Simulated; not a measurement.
Reactions of CH6MgOSSi, SMILES `C[S][Mg][O][SiH3]`.

Program: an electronic-structure code. Geometries: PBE0-D4/def2-TZVP. ΔE: electronic, gas phase. CCSD(T)/CBS adds triple-zeta CCSD(T) − MP2 to the extrapolated MP2 energy (def2 sets, frozen cores). This one scheme is used for every species. Functionals use def2-TZVPP. For As, Ge, Mg outer-core shells are correlated without core-valence functions, which leaves a few kJ/mol of doubt a bond. Scalar relativity is left out up to krypton. One conformer a species, not always the lowest.

| reaction | CCSD(T)/CBS(def2) (kJ/mol) |
| --- | --- |
| `C[S][Mg][O][SiH3]` + `FC1BO1` → `FC1([SiH3])BO1` + `C[S][Mg][OH]` | ? |
| `C[S][Mg][O][SiH3]` + `[SH][Ge][Cl]` → `C[S][Ge][Cl]` + `[SiH3][O][Mg][SH]` | -25 |
| `C[S][Mg][O][SiH3]` + CH₄ → `[CH3][Mg][O][SiH3]` + CH₃SH | ? |
| `C[S][Mg][O][SiH3]` + `N#CO` → `N#CO[SiH3]` + `C[S][Mg][OH]` | 32 |
| `C[S][Mg][O][SiH3]` + H₂ → `[MgH][O][SiH3]` + CH₃SH | ? |
| `C[S][Mg][O][SiH3]` + H₂O → `[OH][Mg][O][SiH3]` + CH₃SH | -3 |
| `C[S][Mg][O][SiH3]` + H₂ → `C[S][MgH]` + `O[SiH3]` | 144 |
| `C[S][Mg][O][SiH3]` + H–F → `C[S][Mg][F]` + `O[SiH3]` | -16 |
| `C[S][Mg][O][SiH3]` + `[SiH3]C[AsH2]` → `[SiH3]C[AsH][SiH3]` + `C[S][Mg][OH]` | 96 |
| `C[S][Mg][O][SiH3]` → `C[S][Mg][OH]` + `[SiH2]` | 359 |

Problem. Fill in the missing values. (An estimate is asked.)

Solution. The program gave: `C[S][Mg][O][SiH3]` + `FC1BO1` → `FC1([SiH3])BO1` + `C[S][Mg][OH]`: +137.0 kJ/mol; `C[S][Mg][O][SiH3]` + CH₄ → `[CH3][Mg][O][SiH3]` + CH₃SH: +125.7 kJ/mol; `C[S][Mg][O][SiH3]` + H₂ → `[MgH][O][SiH3]` + CH₃SH: +94.8 kJ/mol.

Largest T1 diagnostic: 0.016, for `FC1([SiH3])BO1`.

Wall-clock times of runs on species here (2 to 13 atoms): PBE0-D4/def2-TZVPP single point (23 runs), 0.05 to 6 s each on 2 to 4 threads; PBE0-D4/def2-TZVP vibrational analysis (22 runs), 0.15 s to 3.5 min each on 2 to 4 threads, plus one NVIDIA H100 GPU for one of the runs. They ran on various AMD EPYC, Arm Neoverse and Intel Xeon processors (where recorded). Some hosts and some GPUs were shared with other jobs. The program was a development build.
